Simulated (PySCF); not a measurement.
Species: CH7Ge2NSi.
Atom-mapped SMILES: `[N:1]#[C:2][Ge@H:3]([SiH3:4])[GeH3:5]` (hydrogens: H6 on Ge3; H7, H8, H9 on Si4; H10, H11, H12 on Ge5)

Cartesian coordinates in Å at the GFN2-xTB level; atoms count from 1:
```xyz
12
CH7Ge2NSi angstrom
N      0.0525    3.1857   -0.7018
C      0.0555    2.1356   -0.2417
Ge     0.0623    0.3590    0.4881
Si     2.1162   -0.6946   -0.0187
Ge    -2.0601   -0.5552   -0.1676
H     -0.0705    0.7221    1.9640
H      2.1216   -2.0125    0.6188
H      3.2235    0.1090    0.4948
H      2.2394   -0.8523   -1.4682
H     -2.3068   -1.9134    0.4266
H     -2.1882   -0.7585   -1.6492
H     -3.2443    0.2745    0.2291
```

A PySCF run (density fitting, gas phase, GFN2-xTB geometry) gave HOMO -8.31 eV, LUMO 0.63 eV, dipole 4.26 D.

**Question.** Which of these levels was it?
A. B3LYP/def2-SVPD
B. WP04/STO-3G
C. PBE0/pcSseg-1
D. PBE0/pcSseg-0
E. PBE0/def2-SVP

**Answer.** B. It is WP04/STO-3G. All candidates on this geometry:

```
                                  level and settings                                   kind  basis functions  SCF cycles      E (Eh)  HOMO (eV)  LUMO (eV)  dipole (D)
                                     B3LYP/def2-SVPD                          global hybrid              196          12  -4539.9864      -8.35      -1.21        4.31
                                       PBE0/pcSseg-1                          global hybrid              175          12  -4539.3290      -8.64      -0.92        4.23
     PBE0/def2-SVP, grid level 4, level shift 0.3 Eh                          global hybrid              145          13  -4539.0995      -8.53      -0.78        4.01
                                       PBE0/pcSseg-0                          global hybrid               95          11  -4534.4308      -8.99      -1.01        4.25
WP04/STO-3G, grid level 4, energy threshold 1e-06 Eh  global hybrid fitted to proton shifts               62           8  -4516.0385      -8.31       0.63        4.26
```

The nearest other candidate, by the summed differences of HOMO and LUMO, is PBE0/def2-SVP: its HOMO differs by -0.22 eV and its LUMO by -1.41 eV. Cycle counts include a coarse-grid stage where the run had one. WP04 was designed for NMR shieldings or shifts; total energies of different functionals aren't comparable.

Wall time of the runs with 12 atoms in the input: PBE0/pcSseg-0 NMR shielding, 9.5 s; WP04/STO-3G indirect spin-spin coupling, 9.6 s; PBE0/def2-SVP NMR shielding, 31 s; PBE0/pcSseg-1 NMR shielding, 32 s; TDDFT B3LYP/def2-SVPD, 43 s. They ran on one thread of Arm Neoverse V2 or Intel Xeon Platinum 8375C (where recorded). The times give a sense of scale, and aren't a controlled comparison. Some hosts were shared with other jobs.
